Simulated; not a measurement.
The numbers below are computed, except where a source is named.
Coulomb parameter of the 5f shell of the californium ion Cf3+ in the model configuration [Rn] 5f7.5 7p1.5, as a second difference U = [E(n + 0.5) + E(n - 0.5) - 2 E(n)] / (0.5)^2 with all orbitals relaxed. "Bare": the charge of the atom changes with n. "Screened": the 7p shell takes up the change at fixed total charge, which measures U(5f,5f) + U(7p,7p) - 2 U(5f,7p). Code: a radial shooting solver on a logarithmic mesh with Libxc functionals. Model: Dirac Kohn-Sham, BLYP, spin-unpolarised, spherical densities, finite nucleus; open shells are shared between the two j in proportion to 2j + 1; Fermi nuclear charge, rms radius 5.84 fm (estimated from 0.836 A^(1/3) + 0.57 fm).

case              configuration  E - E(n) (eV)
start          [Rn] 5f7.5 7p1.5          0.000
bare +0.5        [Rn] 5f8 7p1.5        -20.141
bare -0.5        [Rn] 5f7 7p1.5         24.154
screened +0.5      [Rn] 5f8 7p1        -11.093
screened -0.5      [Rn] 5f7 7p2         12.683

U(bare) = 16.052 eV, U(screened by 7p) = 6.360 eV.

Cost: 5 timed runs behind this needed 0.22 to 0.23 s of wall time each (median 0.22 s), on one thread (processor not recorded).
